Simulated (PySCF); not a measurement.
All values below come from PySCF with PBE-D3(BJ)/def2-TZVP // B3LYP-D3(BJ)/def2-TZVP. All species are isolated molecules in the gas phase. One relaxed conformer stands for a flexible species; it need not be the lowest. Excitations are Tamm–Dancoff values on a coarser integration grid. The basis has no diffuse functions, so Rydberg states are missing or too high.

Reference species (SMILES): `O[Si@@H]1O[SiH2][SiH2]1` (H–O–Si–Si torsion 179°) (neutral, multiplicity 1).

- HOMO = -6.28 eV
- S1 excitation (TDA) = 5.03 eV

Changed species: `O=[SiH]O[SiH2][SiH3]` (O–Si–O–Si torsion 0°, Si–O–Si–Si torsion 0°).

Task: Predict the effect on the HOMO and S1 excitation (TDA).

Result: the HOMO decreases by 0.62 eV, to -6.90 eV; the S1 excitation (TDA) decreases by 0.07 eV, to 4.96 eV.
